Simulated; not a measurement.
The numbers below are computed, except where a source is named.
All-electron atom: Pu91+ in [He] 2s1 (the NIST ground configuration).

Code: a radial shooting solver on a logarithmic mesh with Libxc functionals. Model: scalar-relativistic Kohn-Sham, PBE, spin-polarised, spherical densities, finite nucleus; open shells are filled with parallel spins first (spin-orbit coupling, left out, can overturn this in heavy ions); Fermi nuclear charge, rms radius 5.8948 fm.

Energy parts (hartree):
part                       energy
total                 -11414.5370
kinetic                15430.0698
electron-nucleus      -26962.2330
Hartree                  203.1552
exchange-correlation     -85.5289

Orbitals (lengths in bohr, moments of r in powers of bohr; <r^-3> diverges for s and p1/2; r(max) is where P^2 peaks):
| orbital | occ. | eigenvalue (hartree) | <r^-3> | r(max) | <r^4> | <r> |
|---|---|---|---|---|---|---|
| 1s up | 1 | -4983.047 | - | 0.007801 | 1.711e-07 | 0.01317 |
| 1s down | 1 | -4981.592 | - | 0.007802 | 1.709e-07 | 0.01317 |
| 2s up | 1 | -1269.675 | - | 0.04561 | 0.00001989 | 0.05346 |
| 2s down | 0 | -1264.722 | - | 0.04557 | 0.00001991 | 0.05345 |
| 2p up | 0 | -1127.397 | 58060 | 0.03870 | 0.00001720 | 0.04938 |
| 3s up | 0 | -538.9685 | - | 0.1207 | 0.0004878 | 0.1263 |

The highest occupied level is 2s up at -34550 eV. For comparison, the ionisation energy in NIST's Atomic Spectra Database is 34626 eV (theoretical). In exact Kohn-Sham theory the highest level is minus the ionisation energy; the functional's error, spin-orbit coupling or QED terms that a run lacks, the filling of open shells and the uncertainty of a tabulated value can all part the two. The density falls to 0.001 e/bohr^3 at r = 0.21 bohr. The electron density at the nucleus is 7.257e+06 e/bohr^3 (large components only). The spin density at the nucleus is 565371 e/bohr^3 (1s 1089, 2s 564282).

Time and hardware: the run behind this needed 0.06 s on one thread (processor not recorded).
